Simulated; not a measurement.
An input meant for Si3O3⁻ (charge -1, doublet; scaled by 1.12).

```yaml
crystal:
  periodic: [false, false, false]
  atoms:
    - {symbol: Si, position_ang: [-1.173284, 0.469645, 0.690773]}
    - {symbol: Si, position_ang: [2.221076, -0.309088, 0.127902]}
    - {symbol: Si, position_ang: [-0.879596, -0.931131, -1.735984]}
    - {symbol: O, position_ang: [0.907093, 0.587906, 1.011882]}
    - {symbol: O, position_ang: [-2.079887, 1.322114, 1.497848]}
    - {symbol: O, position_ang: [1.035365, -1.273149, -1.268932]}
basis:
  gaussian: {orbitals: x2c-TZVPPall}
total_charge: -1
magnetization: {spin_polarized: true, initial_magnetization: 1}
hamiltonian: {xc: {name: B97}}
scf: {lower_state_search: off}
relax: {f_tol: 0.0001, max_steps: 1}
```

```sh
$ dft run in.yaml --threads 4 --pin off --events-out ev --progress --plain --max-ram 4787MiB
```

It prints (some lines left out):

```
Functional definition: B97
1359 factors; their error is unknown
mean field evaluation 1: about -29818.7823 eV, gradient 4.8e1 eV
mean field evaluation 2: about -29704.8463 eV, gradient 1.6e2 eV
mean field evaluation 4: about -29825.5504 eV, gradient 2.2e1 eV
mean field evaluation 8: about -29827.2819 eV, gradient 3.3e-1 eV
mean field evaluation 16: about -29827.3109 eV, gradient 3.5e-3 eV
mean field -29827.31087766 eV, -1096.1334570766 hartree, gradient 8.9e-6 eV, S^2 0.755369; 0 other end points of the search recorded, 0 dependent functions left out
reference -29827.31090366 eV, -1096.1334580319 hartree; 34, 33 occupied and 185, 186 virtual orbitals, 1359 factors
relax step   1: F+E_penalty+E_count = -29827.31087766 eV  Δ(F+E_penalty+E_count) = +0.000e0 eV  max|allowed force component| = 6.124e0 eV/Å  Δτ_max = 0.0000 Å  (23 SCF iters, accepted)
Error: geometry relaxation did not converge after 1 steps: max|allowed force component| = 6.12e0 eV/Å (threshold 1.0e-4). Raise `relax.max_steps` over both its present limit and 1, loosen `relax.f_tol`, or start from a geometry closer to equilibrium. Where this run's directory can be resumed (`checkpoint.write`), a resume goes on for up to `relax.max_steps` more
```

**Question.** Something in this input is off. What?

**Answer.** The relaxation is allowed too few steps for its threshold. The SCF steps converged, but the relaxation ran out of steps.

Cost: the calculation behind this (6 atoms in its input) lasted 7.5 s of wall time on 4 threads of Intel Xeon at 2.8 GHz. The host was shared, and the program was a development build.
